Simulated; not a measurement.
```yaml
crystal:
  periodic: [false, false, false]
  atoms:
    - {symbol: C, position_ang: [1.074963, 3.138560, -0.945828]}
    - {symbol: N, position_ang: [2.028185, 0.691697, -0.199902]}
    - {symbol: C, position_ang: [4.747066, 0.559955, -0.158226]}
    - {symbol: Zr, position_ang: [-0.567455, -1.966890, 0.609478]}
    - {symbol: C, position_ang: [-3.014173, -2.360914, -2.803428]}
    - {symbol: C, position_ang: [-3.070068, -0.363003, 3.602631]}
    - {symbol: F, position_ang: [0.884966, -5.131131, 1.601633]}
    - {symbol: H, position_ang: [1.696452, 3.652902, -2.858882]}
    - {symbol: H, position_ang: [1.696202, 4.632790, 0.354852]}
    - {symbol: H, position_ang: [-0.997524, 3.159224, -0.951543]}
    - {symbol: H, position_ang: [5.556646, 0.957841, -2.028822]}
    - {symbol: H, position_ang: [5.554560, 1.932817, 1.174557]}
    - {symbol: H, position_ang: [5.380063, -1.320916, 0.414767]}
    - {symbol: H, position_ang: [-4.701692, -3.483331, -2.359930]}
    - {symbol: H, position_ang: [-3.661252, -0.534196, -3.535084]}
    - {symbol: H, position_ang: [-2.024595, -3.325853, -4.347670]}
    - {symbol: H, position_ang: [-2.029323, 0.035410, 5.349597]}
    - {symbol: H, position_ang: [-3.958504, 1.410184, 3.000819]}
    - {symbol: H, position_ang: [-4.594519, -1.685184, 4.080979]}
basis:
  gaussian: {orbitals: def2-TZVPD, fitting: {mean_field: cc-pVTZ-jkfit}}
hamiltonian: {xc: {name: wB97M-V}}
```

```sh
$ dft run in.yaml --threads 2 --pin off --events-out ev --progress --plain --max-ram 32768MiB --backend cuda --devices 0, --max-vram 18GiB
```

How does the program answer? (Estimate.)

The calculation gave: The input was rejected before any iteration.
```
Functional definition: wB97M-V
Error: <dir> the basis set cc-pVTZ-JKFIT has no functions for Zr
```
